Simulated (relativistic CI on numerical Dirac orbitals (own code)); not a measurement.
**Energy levels of Mc83+**

Method of calculation: Dirac-Coulomb-Breit CI, KLI orbitals optimised for each configuration, a model potential for QED, unscaled Slater integrals (own radial code, finite nucleus).

CI space (outside the closed core [Ar] 3d10): 4s²4p², 4s²4p4d, 4s4p³, 4s²4d², 4s²4p4f, 4p⁴, 4s4p²4d, 4s²4f², 4s4p²4f, 4s²4d4f, 4p²4d², 4s4p4d², 4p²4f², 4p³4d, 4s4p4d4f, 4p³4f, 4s²4d5s, 4s²4p5s, 4s4p4f², 4s²4f5s, 4s²4p5p, 4p²4d4f, 4s4p4d5s, 4p³5s, 4s²4p5d, 4s4p²5s, 4s4p4f5s, 4s²4p5f, 4s²4p5g, 4s²5s², 4s4p²5p, 4p²4d5s, 4s²4p6s, 4p²4f5s, 4s4p²5d, 4s²4p6p. Levels of other configurations are missing.

The lowest level is 4s²4p² ³P0, with 67 % of that term; Hund's rules for 4s²4p² give ³P with J = 0, in agreement.

```tsv
No.	Configuration	Term	J	E (Ry)	%	Landé g	Lifetime (s)
1	4s²4p²	³P	0	0.000	67		
2	4s²4p²	³P	1	81.945	100	1.486	1.43e-10
3	4s²4p²	¹D	2	82.456	66	1.151	4.17e-10
4	4s4p³	³P°	2	97.955	49	1.491	1.00e-11
5	4s4p³	¹P°	1	99.839	30	1.121	3.76e-14
6	4s²4p4d	³F°	2	104.466	75	0.748	1.27e-11
7	4s²4p4d	³D°	1	107.263	48	0.838	1.19e-14
8	4s²4p4d	³P°	2	120.169	48	1.277	3.32e-13
9	4s²4p4d	³F°	3	120.363	47	1.096	3.93e-13
10	4s4p²4d	³D	1	120.690	48	0.473	4.67e-12
11	4s4p²4d	³D	2	121.289	30	1.096	4.32e-12
12	4s4p²4d	³D	3	136.044	39	1.322	3.93e-13
13	4s4p²4d	³D	2	137.162	26	1.040	3.62e-13
14	4s²4p4f	³G	3	143.655	73	0.809	5.23e-13
15	4s²4p4f	³F	2	144.649	45	0.876	5.33e-13
16	4s²4p4f	³D	3	148.866	53	1.191	1.01e-12
17	4s²4p4f	³G	4	148.937	42	1.069	1.28e-12
18	4s4p²4f	³F°	2	159.952	47	0.647	4.35e-13
19	4s4p²4f	³F°	3	160.208	30	1.043	5.07e-13
20	4s4p²4f	³F°	4	164.872	40	1.240	1.17e-12
21	4s²4p²	³P	2	164.923	66	1.315	1.52e-11
22	4s4p²4f	³F°	3	165.452	26	1.013	1.02e-12
23	4s²4p²	¹S	0	166.157	67		2.67e-11
24	4s4p³	³D°	2	179.062	50	1.543	9.47e-14
25	4s4p³	³D°	3	180.414	98	1.313	1.12e-13
26	4s4p³	³P°	0	181.048	95		4.97e-14
27	4s4p³	³P°	1	182.303	36	1.301	2.82e-14
28	4s4p³	¹D°	2	182.346	71	1.085	2.13e-14
29	4s4p³	³S°	1	182.606	31	1.322	1.73e-14
30	4s²4p4d	³D°	2	188.748	49	1.047	1.34e-14
31	4s²4p4d	³F°	3	188.901	51	1.061	2.10e-14
32	4s²4p4d	³P°	0	189.024	95		1.68e-14
33	4s²4p4d	³P°	1	189.039	53	1.075	1.59e-14
34	4p⁴	³P	2	198.306	57	1.298	2.73e-14
35	4p⁴	¹S	0	199.467	54		2.85e-14
36	4s4p²4d	⁵D	1	201.229	48	1.089	8.53e-13
37	4s4p²4d	⁵D	0	201.295	74		1.49e-13
38	4s4p²4d	⁵F	2	201.328	42	1.056	1.08e-13
39	4s²4p4d	³F°	4	201.519	99	1.235	4.71e-11
40	4s4p²4d	⁵F	3	201.719	39	1.103	4.90e-13
41	4s²4p4d	¹D°	2	202.369	44	1.207	5.03e-13
42	4s4p²4d	³G	4	202.946	34	1.129	3.90e-12
43	4s²4p4d	³D°	3	203.856	67	1.213	1.96e-13
44	4s4p²4d	³F	2	203.933	60	0.923	2.90e-14
45	4s4p²4d	¹F	3	204.285	28	1.054	1.96e-14
```

Energies count from the lowest computed level; ° marks odd parity; lifetimes are radiative, by E1, M1, E2, M2 decay to levels of this space only.

The mean weight of the leading LS term, summed over parents, in these 45 levels is 54 %, and that of the leading jj configuration (from the same eigenvectors) 97 %, so jj coupling describes them better and the LS labels are nominal.

At this charge energies of transitions that change n are usually good to better than 1 %, and those within a shell (Δn = 0) to a few per cent.

LS names give the leading component of a level, which can be under half, so a name can repeat, a term be missing and a line seem to break the LS rules.

Timing: the run behind this needed 2.4 s of wall time on one thread (processor not recorded).
